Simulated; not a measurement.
The protactinium ion Pa3+, 88 electrons, occupied as [Rn] 5f2. All-electron calculation, Dirac Kohn-Sham, BLYP, spin-unpolarised, spherical densities, finite nucleus; open shells fill j = l - 1/2 first; Fermi nuclear charge, rms radius 5.6995 fm. Program: a radial shooting solver on a logarithmic mesh with Libxc functionals.

Spin-orbit splittings of the eigenvalues, e(l+1/2) - e(l-1/2), with zeta = 2 splitting/(2l+1) and mean radii in bohr:

shell	occ.	splitting (eV)	zeta (eV)	<r> j=l-1/2	<r> j=l+1/2
2p	6	3626	2417	0.04660	0.05669
3p	6	832.9	555.3	0.1406	0.1588
3d	10	170.0	68.01	0.1370	0.1424
4p	6	215.9	143.9	0.3242	0.3605
4d	10	39.84	15.94	0.3579	0.3688
4f	14	10.27	2.934	0.3597	0.3651
5p	6	50.29	33.53	0.7116	0.7910
5d	10	7.410	2.964	0.8917	0.9203
5f	2	0.7459	0.2131	1.485	1.521
6p	6	8.431	5.621	1.678	1.893

The run behind this took 0.2 s of wall time on one thread (processor not recorded).
